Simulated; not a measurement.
Dispersion coefficients C6 (hartree bohr^6) between ground-configuration atoms and ions, from the Casimir-Polder integral (3/pi) of alpha_A(iw) alpha_B(iw). All-electron calculation, non-relativistic Kohn-Sham, LDA (Slater exchange, Perdew-Wang correlation), spin-unpolarised, spherical densities, point nucleus. Program: a radial shooting solver on a logarithmic mesh with Libxc functionals. Response by self-consistent Sternheimer equations with the Hartree and adiabatic LDA kernel. For heavy and open-shell atoms this level of theory can miss by tens of per cent.

C6,Nb,Nb+,Nb2+,Nb3+,Nb4+,Nb5+,Nb6+
Nb,1165,,,,,,
Nb+,436.9,182.7,,,,,
Nb2+,222.2,101.1,59.35,,,,
Nb3+,130.6,62.89,38.45,25.66,,,
Nb4+,84.66,42.38,26.64,18.16,13.05,,
Nb5+,58.82,30.21,19.35,13.39,9.736,7.328,
Nb6+,50.00,25.70,16.48,11.41,8.309,6.260,5.349

Static polarisabilities (bohr^3): Nb ([Kr] 4d4 5s1) 102.3, Nb+ ([Kr] 4d4) 28.40, Nb2+ ([Kr] 4d3) 11.41, Nb3+ ([Kr] 4d2) 5.882, Nb4+ ([Kr] 4d1) 3.520, Nb5+ ([Kr]) 2.326, Nb6+ ([Ar] 3d10 4s2 4p5) 1.975. The combination rule 2 Ca Cb / ((alpha_b/alpha_a) Ca + (alpha_a/alpha_b) Cb) gives 57.99 for Nb3+-Nb+, against 62.89 from the integral.

Run times: 7 timed runs behind this took 0.47 to 0.67 s of wall time each (median 0.57 s), on one thread (processor not recorded).
